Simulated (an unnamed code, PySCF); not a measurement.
Gas-phase reaction 2 R1 → P1, each structure at its B3LYP-D3(BJ)/def2-TZVP stationary point, reached from a drawn start (curvature not checked).
R1, N2 (SMILES N#N) (charge 0, multiplicity 1):
```json
[
 {"atom": "N", "x (Å)": "0.0000", "y (Å)": "0.0000", "z (Å)": "0.5455"},
 {"atom": "N", "x (Å)": "0.0000", "y (Å)": "0.0000", "z (Å)": "-0.5455"}
]
```
P1, N4 (SMILES N#N.N#N) (charge 0, multiplicity 1):
```xyz
4

N      0.00000     0.00000    -3.10158
N      0.00000     0.00000    -2.01065
N      0.00000     0.00000     2.01065
N      0.00000     0.00000     3.10158
```

P less R. No zero-point or thermal terms. One arrangement of each flexible species, with no search for the lowest. No counterpoise correction.

Frozen-core correlation throughout.

Codes used: unnamed code; PySCF for the D3/D4 terms. Each number belongs to the level named beside it.

Total energies in hartree:

```csv
structure,PBE/def2-TZVPPD,B3LYP-D3(BJ)/def2-TZVPPD,CCSD(T)/aug-cc-pVQZ
R1,-109.452323,-109.574553,-109.406997
P1,-218.904741,-219.149183,-218.814142
```

### Question
Work out the reaction energy at each level in meV (1 hartree = 27211.38625 meV), and say how far PBE/def2-TZVPPD lies from CCSD(T)/aug-cc-pVQZ.

### Answer
- PBE/def2-TZVPPD: (-218.904741) − 2 × (-109.452323) = -0.000095 hartree = -2.6 meV
- B3LYP-D3(BJ)/def2-TZVPPD: (-219.149183) − 2 × (-109.574553) = -0.000077 hartree = -2.1 meV
- CCSD(T)/aug-cc-pVQZ: (-218.814142) − 2 × (-109.406997) = -0.000148 hartree = -4.0 meV
PBE/def2-TZVPPD less CCSD(T)/aug-cc-pVQZ: 1.4 meV. CCSD(T)/aug-cc-pVQZ is the level counted from, the highest shown, and no exact or measured value.
